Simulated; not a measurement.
Harmonic frequencies (cm⁻¹) at PBE0-D4/def2-TZVP from the program: 22, 165, 229, 249, 322, 391, 594, 619, 646, 808, 854, 907, 934, 1017, 1048, 1080, 1154, 1198, 1250, 1395, 1643, 2581, 2636, 2678, 3083, 3612, 3709.

Each molecule was computed in one conformer, which needn't be the lowest.

(1) Which molecule is it?
A. `CC(Cl)BN`
B. `O[SiH2][CH2][SbH2]`
C. `N[SiH]1[SiH2]O[SiH2]1`
D. `BC(Cl)BN`

Results:

(1) D.

Wall-clock times of runs on species here: PBE0-D4/def2-TZVP vibrational analysis (4 runs), 70 s to 3.5 min each. They ran on 4 threads of Arm Neoverse V2 or Intel Xeon 6975P-C (where recorded). Some shared hosts; development build.
